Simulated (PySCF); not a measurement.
PySCF input:

```python
from pyscf import gto, scf, dft

mol = gto.M(
    atom='''
    Mg   -0.00000000   -0.00000000   -0.13407931
    H     0.00000000    0.00000000    1.60895168
    ''',
    basis='def2-tzvpd',
    charge=0,
    spin=1,
    symmetry='C2v',
    verbose=4,
)

mf = dft.UKS(mol, xc='bp86').density_fit(auxbasis='def2-universal-jkfit')
mf.grids.level = 3
mf.conv_tol = 1e-9
mf.max_cycle = 100
mf.max_memory = 1500
mf.kernel()
if not mf.converged:
    mf = mf.newton()
    mf.kernel(mf.make_rdm1())
mf.analyze()
```

### Question
Which total energy does the run end on?

### Answer
-200.63831 Eh (BP86/def2-TZVPD).
